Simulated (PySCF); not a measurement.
Isomers of C7H11N, one GFN2-xTB conformer each. Single-point energies are computed at PBE0/pcSseg-1 (PySCF, gas phase, no added dispersion term), electronic only.

**Question.** Rank them by PBE0/pcSseg-1 energy, lowest first (kJ/mol).
A. `[H]/[N:7]=[C:6]1\[CH2:5][CH2:4][C@H:3]([CH:2]=[CH2:1])[CH2:8]1` with C1–C2–C3–C4 10°, C2–C3–C4–C5 163°, C3–C4–C5–C6 -31°, C4–C5–C6–N7 -170°, C5–C6–C8–C3 14°
B. `[H]/[N:4]=[CH:3]/[C:2](=[CH2:1])/[CH:5]=[CH:6]/[CH2:7][CH3:8]` with C1–C2–C3–N4 -21°, C1–C2–C5–C6 167°, C5–C6–C7–C8 -118°

**Answer.** A (0.0), B (70.3).

GFN2-xTB itself gives, in the same order: 0.0, 117.7. Both levels put the same isomer lowest.

**Question.** Which frontier levels, dipoles and rotational constants go with these structures?

**Answer.** 
```tsv
SMILES	HOMO (eV, PBE0/pcSseg-1)	LUMO (eV)	dipole (D)	A, B, C (MHz)
[H]/N=C1\CC[C@H](C=C)C1	-7.04	0.04	2.14	5115, 1287, 1092
[H]/N=C/C(=C)/C=C/CC	-6.56	-1.31	2.07	4628, 902.6, 788.9
```

Time and hardware: of two timed runs behind this (PBE0/pcSseg-1 NMR shielding; inputs of 19 atoms), the shorter needed 21 s of wall time and the longer 71 s, on one thread of Arm Neoverse N1 or Intel Xeon 6975P-C. The hosts were shared with other jobs.
